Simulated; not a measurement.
The numbers below are computed, except where a source is named.
Ba, 56 electrons, occupied as [Kr] 4d10 5p6 6s2 5d2 (not the ground configuration).

Code: a radial shooting solver on a logarithmic mesh with Libxc functionals. Model: Dirac Kohn-Sham, LDA (Slater exchange, Perdew-Wang correlation), spin-unpolarised, spherical densities, point nucleus; open shells fill j = l - 1/2 first.

Energy parts (hartree):
| part | energy |
|---|---|
| total | -8130.6239 |
| kinetic | 8677.5605 |
| electron-nucleus | -19766.0122 |
| Hartree | 3149.3262 |
| exchange-correlation | -191.4984 |

Orbitals (lengths in bohr, moments of r in powers of bohr; r(max) is where P^2 peaks):
| orbital | occ. | eigenvalue (hartree) | r(max) |
|---|---|---|---|
| 1s1/2 | 2 | -1367.046 | 0.01644 |
| 2s1/2 | 2 | -216.2858 | 0.09311 |
| 2p1/2 | 2 | -203.8455 | 0.07108 |
| 2p3/2 | 4 | -189.8344 | 0.07616 |
| 3s1/2 | 2 | -45.87805 | 0.2668 |
| 3p1/2 | 2 | -40.64691 | 0.2533 |
| 3p3/2 | 4 | -37.93997 | 0.2645 |
| 3d3/2 | 4 | -28.72799 | 0.2131 |
| 3d5/2 | 6 | -28.15032 | 0.2163 |
| 4s1/2 | 2 | -9.22306 | 0.6252 |
| 4p1/2 | 2 | -7.31996 | 0.6369 |
| 4p3/2 | 4 | -6.74985 | 0.6614 |
| 4d3/2 | 4 | -3.63339 | 0.6902 |
| 4d5/2 | 6 | -3.53612 | 0.6984 |
| 5s1/2 | 0 | -1.42736 | 1.446 |
| 5p1/2 | 2 | -0.90613 | 1.582 |
| 5p3/2 | 4 | -0.81878 | 1.647 |
| 5d3/2 | 2 | -0.15193 | 2.217 |
| 6s1/2 | 2 | -0.14638 | 3.736 |
| 5d5/2 | 0 | -0.14449 | 2.252 |
| 6p1/2 | 0 | -0.05923 | 4.701 |
| 6p3/2 | 0 | -0.05205 | 4.930 |

The highest occupied level is 6s1/2 at -3.983 eV. The configuration is held as typed, so some empty levels lie below it. The density falls to 0.001 e/bohr^3 at r = 5.50 bohr.

The calculation behind this took 0.21 s on one thread of Arm Neoverse N1. The host was shared with other jobs.
